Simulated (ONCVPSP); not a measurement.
Es (Z = 99), ONCV: configuration errors across variants

- Element: einsteinium (Es)
- Generator: ONCVPSP 4.0.1
- Type: optimised norm-conserving Vanderbilt (ONCV)
- Functional: PBEsol
- Relativity: scalar-relativistic
- Frozen core: [Xe] 4f14 5d10
- Valence charge: 21
- Reference configuration: 5f10 6s2 6p6 6d1 7s2
- Partial waves: 6s+7s: rc 2.00 bohr, ncon 4, nbas 7, qcut 5.9 1/bohr, 3 projectors, debl 2.1 Ha; 6p: rc 2.40 bohr, ncon 4, nbas 8, qcut 4.9 1/bohr, 2 projectors, debl 0.6 Ha; 6d: rc 3.05 bohr, ncon 4, nbas 9, qcut 6.2 1/bohr, 3 projectors, debl 3.1 Ha; 5f: rc 0.90 bohr, ncon 3, nbas 7, qcut 11.5 1/bohr, 2 projectors, debl 0.5 Ha
- Local potential: polynomial inside 0.60 bohr (lpopt 5, dvloc0 1 Ha)
- Core correction: Teter function, parameters optimised by the program

In the p channel the program set the typed energies aside and used -1.018, 0.250 Ha.

All-electron excitation energies from the reference (eV): (1) 5f11 6s2 6p6 6d0 7s2 -5.670; (2) 5f11 6s2 6p6 6d0 7s1 1.014; (3) 5f11 6s2 6p6 6d0 7s0 13.404; (4) 5f11 6s2 6p6 6d0 7s1.5 -3.005.

3 further variants failed, have other tests or too few solved ones, and are left out.

A true bound ghost makes a file unfit for plane-wave use even where its test errors are small: the radial tests pick states by their node count and pass the ghost by.

Errors AE − PS in meV (a dash: test not solved or not reliable):

```tsv
change	(1)	(2)	(3)	(4)	bound ghosts	GHOST(+) flags above zero
base	-47	-49	-54	-48	s, p, d, f	s, p
s: qcut 5.8; p: qcut 4.8; d: qcut 6.1; f: qcut 11.3	-45	-48	-52	-46	s, p, d, f	s, p
s: qcut 7.8; p: qcut 6.4; d: qcut 8.2; f: qcut 15.1	-20	-24	-33	-22	s, p, d	p, d
```

**Question.** Give the same row for: s: qcut 6.8; p: qcut 5.6; d: qcut 7.1; f: qcut 13.2.

**Answer.** -72, -77, -85, -74; bound ghosts: s, p, d; GHOST(+) flags above zero: p, d.

Time and hardware: 4 timed runs behind this needed 14 to 15 s of wall time each, on one thread (processor not recorded).
